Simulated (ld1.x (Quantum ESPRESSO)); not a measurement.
## Configuration tests for beryllium (ultrasoft)

beryllium, ultrasoft, made with ld1.x (Quantum ESPRESSO) 7.5 (LDA (PZ), non-relativistic). Core [He], reference 2s2 2p0. Waves: 2s (bound): rcut 1.65, rcutus 1.95 bohr; 2s channel at 1.85 Ry: rcut 1.65, rcutus 1.95 bohr; 2p (bound, empty): rcut 3.80, rcutus 4.60 bohr; 2p channel at 0.3 Ry: rcut 3.80, rcutus 4.60 bohr. Local part: all-electron potential smoothed inside 1.85 bohr (lloc = -2). Core correction: none. Augmentation charge: PSQ, inside the norm-conserving radii.

Energies are relative to the spin-unpolarised reference configuration 2s2 2p0; without spin polarisation the order of configurations can differ from experiment. Spin-polarised rows fill each open shell by Hund’s rule, majority spin first.

Its overlap operator is not positive definite in a basis up to 400 Ry (lowest eigenvalue p -0.45), so the file is unfit for use: the generalised eigenproblem breaks down once the basis is large enough, and its test numbers describe a broken file.

```csv
valence configuration,charge,ΔE all-electron (eV),error AE − PS (meV)
2s1 2p0,+1,9.518,+17
2s1.5 2p0,+0.5,3.751,+2.4
2s1 2p1,0,3.517,-4.4
2s0 2p2,0,7.067,-14
2s0 2p1,+1,13.330,-47
2s1 2p0 (spin-polarised),+1,9.043,+69
2s1.5 2p0 (spin-polarised),+0.5,3.671,+8.3
```

Levels in the configuration 2s1.5 2p0 (spin-polarised):

| level | all-electron (eV) | pseudo (eV) |
| --- | --- | --- |
| 2s up | -9.749 | -9.755 |
| 2s down | -9.100 | -9.058 |

The ghost test of this file was not conclusive.

Timing: the run behind this took 0.89 s of wall time on one thread (processor not recorded).
